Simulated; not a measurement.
Gas-phase electronic energies from the program, PBE0-D4/def2-TZVP geometries. CCSD(T)/CBS adds triple-zeta CCSD(T) − MP2 to the extrapolated MP2 energy (def2 sets, frozen cores). DFT in def2-TZVPP. B3LYP here is the variant with VWN-RPA as its local correlation; programs differ in this. HSE06 is defined as in plane-wave codes. def2 core potentials past Kr. For In, Se outer-core shells are correlated without core-valence functions, which leaves a few kJ/mol of doubt a bond. Scalar relativity is left out up to krypton. One conformer a species, not always the lowest.

Consider the formal exchange of groups at the Se–C bond: `OC(F)([SiH3])[SeH]` + `[F][InH][F]` → `[F][In]([F])[SeH]` + `OC(F)[SiH3]`.

`OC(F)([SiH3])[SeH]`:

Z-matrix (Å, degrees):
```
C
F 1 1.386
Si 1 1.913 2 108.5
O 1 1.376 2 109.5 3 126.2
Se 1 1.971 2 109.3 3 -120.7
H 3 1.481 1 108.7 2 -179.5
H 3 1.491 1 107.5 2 61.9
H 3 1.482 1 109.2 2 -57.7
H 4 0.964 1 109.1 2 -71.6
H 5 1.468 1 92.8 2 56.8
```

`[F][InH][F]`:

Z-matrix (Å, degrees):
```
In
F 1 1.935
F 1 1.935 2 106.8
H 1 1.681 2 126.6 3 180.0
```

`[F][In]([F])[SeH]`:

Z-matrix (Å, degrees):
```
In
F 1 1.934
Se 1 2.459 2 124.0
F 1 1.932 2 111.5 3 180.0
H 3 1.471 1 89.9 2 -0.0
```

`OC(F)[SiH3]`:

```xyz
9

O    -1.261   -0.998    0.259
C    -0.195   -0.223    0.659
F    -0.641    0.815    1.482
Si    0.635    0.535   -0.888
H    -1.596   -1.500    1.010
H     0.512   -0.792    1.279
H    -0.383    1.287   -1.659
H     1.721    1.440   -0.435
H     1.208   -0.562   -1.708
```

| level | ΔE (kJ/mol) | difference from CCSD(T)/CBS |
| --- | --- | --- |
| PBE-D4 | -133.1 | 12.2 |
| revPBE-D4 | -128.4 | 16.9 |
| BLYP-D4 | -134.0 | 11.3 |
| r2SCAN-D4 | -138.2 | 7.1 |
| B97M-V | -132.8 | 12.5 |
| PBE0-D4 | -141.9 | 3.4 |
| B3LYP-D4 | -141.8 | 3.5 |
| r2SCANh-D4 | -141.0 | 4.3 |
| HSE06-D4 | -142.2 | 3.1 |
| BHLYP-D4 | -152.4 | -7.1 |
| CAM-B3LYP-D4 | -141.6 | 3.7 |
| ωB97X-V | -139.8 | 5.5 |
| ωB97M-V | -138.6 | 6.7 |
| B2PLYP | -148.3 | -3.0 |
| PBE-QIDH | -147.9 | -2.6 |
| PBE | -138.2 | 7.1 |
| revPBE | -143.2 | 2.1 |
| BLYP | -145.7 | -0.4 |
| r2SCAN | -139.4 | 5.9 |
| PBE0 | -146.2 | -0.9 |
| B3LYP | -150.3 | -5.0 |
| r2SCANh | -142.3 | 3.0 |
| r2SCAN0 | -146.5 | -1.2 |
| HSE06 | -146.2 | -0.9 |
| BHLYP | -157.7 | -12.4 |
| CAM-B3LYP | -145.9 | -0.6 |
| LC-ωPBE | -143.4 | 1.9 |
| RPA@PBE/def2-TZVPP | -136.0 | 9.3 |
| MP2/def2-SVP | -153.6 | -8.3 |
| CCSD(T)/def2-SVP | -151.7 | -6.4 |
| HF/def2-TZVPP | -171.3 | -26.0 |
| MP2/def2-TZVPP | -143.4 | 1.9 |
| SCS-MP2/def2-TZVPP | -144.6 | 0.7 |
| CCSD/def2-TZVPP | -145.8 | -0.5 |
| CCSD(T)/def2-TZVPP | -141.1 | 4.2 |
| HF/def2-QZVPP | -171.3 | -26.0 |
| SCS-MP2/def2-QZVPP | -146.9 | -1.6 |
| HF/CBS(def2) | -171.3 | -26.0 |
| MP2/CBS(def2) | -147.6 | -2.3 |
| CCSD/CBS(def2) | -150.0 | -4.7 |
| CCSD(T)/CBS | -145.3 | 0 |

Largest T1 diagnostic among the species: 0.017.

From BLYP to BHLYP (50 % exact exchange), in def2-TZVPP and without D4, ΔE moves by −12.1 kJ/mol. The D4 term adds +8.4 kJ/mol with B3LYP and +4.3 kJ/mol with PBE0; it sums over pairs of atoms, weighted by their polarisabilities, and B3LYP, whose exchange is more repulsive, gets the larger term.

CCSD(T)/CBS has its own doubt, a few kJ/mol and more with outer-core shells, so smaller differences from it don't rank the levels.

Wall-clock times of runs on species here (4 to 10 atoms): revPBE-D4/def2-TZVPP single point (4 runs), 1.7 to 2.4 s each on 2 to 4 threads; LC-wPBE/def2-TZVPP single point (3 runs), 2.4 to 3.2 s each on 2 to 4 threads; r2SCAN-D4/def2-TZVPP single point (4 runs), 4 to 6 s each on 2 to 4 threads; r2SCANh-D4/def2-TZVPP single point (4 runs), 4 to 6 s each on 2 to 4 threads; CCSD(T)/def2-QZVPP single point, 15 s on one NVIDIA H100 GPU, with 2 threads; PBE0-D4/def2-TZVP vibrational analysis (4 runs), 33 s to 2.7 min each on 2 to 4 threads. They ran on various AMD EPYC and Arm Neoverse processors (where recorded). Some hosts and some GPUs were shared, so the times are rough. The program was a development build.
